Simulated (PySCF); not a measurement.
[Nd(Cp)]2+ at several levels of theory

Computed with PySCF 2.14.0 (density fitting, no spin-orbit coupling) at the geometry relaxed with PBE0:

```xyz
11
[Nd(Cp)]2+ (singlet in the valence; each metal's 4f electrons, 3 of them, lie in its core potential, out of spins and levels)
Nd    0.0000    0.0000   -0.6720
C     1.2099    0.0000    1.6047
C     0.3739    1.1507    1.6047
C    -0.9788    0.7111    1.6047
C    -0.9788   -0.7111    1.6047
C     0.3739   -1.1507    1.6047
H     2.3042    0.0000    1.6511
H     0.7121    2.1914    1.6511
H    -1.8642    1.3544    1.6511
H    -1.8642   -1.3544    1.6511
H     0.7120   -2.1915    1.6511
```

```tsv
level	basis	state	HOMO (eV)	gap (eV)	charge on Nd1 (e)	population of f-type functions on Nd1 (polarisation alone where 4f lies in the core)	dipole about the centre of mass (D)	largest force component (eV/Å)
PBE0	Nd lcecp-1-SVP with ECP49, C def2-SVP, H def2-SVP	singlet	-17.03	4.75	1.50	0.03	3.17	0.00
PBE0	Nd lcecp-1-TZVP with ECP49, C def2-TZVP, H def2-TZVP	singlet	-16.86	4.72	1.70	0.03	3.06	0.35
```

In the lcecp rows the 4f levels are missing from HOMO and gap, and the state counts the valence alone.

Charges are Mulliken's, which hang on the basis. The relaxation used the grid (50, 194), these runs (75, 302) or, all-electron (x2c bases, spin-free X2C Hamiltonian), (99, 590).

Q: A further run in the first row's basis gives HOMO (eV) -18.71, gap (eV) 9.82, charge on Nd1 (e) 1.69, population of f-type functions on Nd1 (polarisation alone where 4f lies in the core) 0.03, dipole about the centre of mass (D) 4.23, largest force component (eV/Å) 1.18. Which level was it?
A. HF
B. B3LYP

A: A. The others give HOMO -16.76 eV (B3LYP).

In the first row's basis the gap widens with exact exchange: 4.2 to 4.8 eV for B3LYP, PBE0 (a fixed share); 9.8 eV for Hartree–Fock (rising or full at long range).

An lcecp potential fixes the number of 4f electrons, so in runs with it no electron can move into or out of that shell.

Time and hardware: 4 timed runs behind this (inputs of 11 atoms) needed 5 to 31 s of wall time each, on 2 threads of Arm Neoverse V1. The hosts were shared with other jobs.
